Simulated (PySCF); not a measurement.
**Identify the compound**

The spectra below were simulated for a compound C₂H₇BN₂.

1H NMR (400 MHz, computed): δ 3.13 (br, 2H), 2.05 (s, 3H), 0.33 (br s, 2H).

13C{1H} NMR (computed): δ 114.9 (C), 1.6 (CH3).

PySCF 2.14 calculation with geometry from PBE0-D3(BJ)/def2-SVP, J: B3LYP/pcJ-1 (spin–dipole term only in couplings to heteroatoms) and σ from GIAO-PBE0/pcSseg-1; fast rotation and ring inversion assumed for equivalent nuclei, in vacuum, one conformer, non-relativistic Hamiltonian.

References, each an isolated molecule treated in the same way: TMS for 1H (σ = 31.27 ppm) and 13C (σ = 184.41 ppm).

Task: Choose the structure that fits.
A. C[NH2+][BH2-]C#N
B. CC#[N+][BH2-]N
C. C[B@@H-]([NH3+])C#N

Result: B. 

1. 2 carbon signals for 2 carbons: no two carbons are equivalent.
2. Carbon types of the structure: 1 × C, 1 × CH3, leaving 4 H on heteroatoms.
3. δC 114.9: nitrilium-type carbon.
4. δC 1.6: methyl carbon α to a nitrile; saturated and bonded to C and H only.
5. δH 3.13: hydrogen on a boron bonded to 2 N.
6. δH 2.05: hydrogen on a methyl carbon α to a nitrile.
7. δH 0.33: hydrogen on a nitrogen bonded to B; exchangeable, gas-phase position.

The others: C[NH2+][BH2-]C#N has carbons computed at 135.2, 33.3; C[B@@H-]([NH3+])C#N has carbons computed at 137.2, 3.9.

OH and NH positions are those of a molecule without intermolecular hydrogen bonds; in solution they move with solvent, concentration and temperature, and exchange usually removes their couplings. Hydrogens on boron are broadened and split by 11B (spin 3/2, 80 %) and 10B (spin 3). Shifts are as computed. Against solution values, carbons near 30 ppm lie about +2 ppm off and those near 130 ppm about +5 ppm. Of 1211 compounds with measured shifts, 218 miss one by over three times the rms of a fit or turn the order of signals round; such compounds aren't used in these exercises. Couplings to exchangeable protons are dropped.

Wall-clock times with 12 atoms in the input: PBE0/pcSseg-1 NMR shielding (3 runs), 6.6 to 13 s each; B3LYP/pcJ-1 indirect spin-spin coupling, 38 s. They ran on one thread (processor not recorded). The times give a sense of scale, and aren't a controlled comparison.
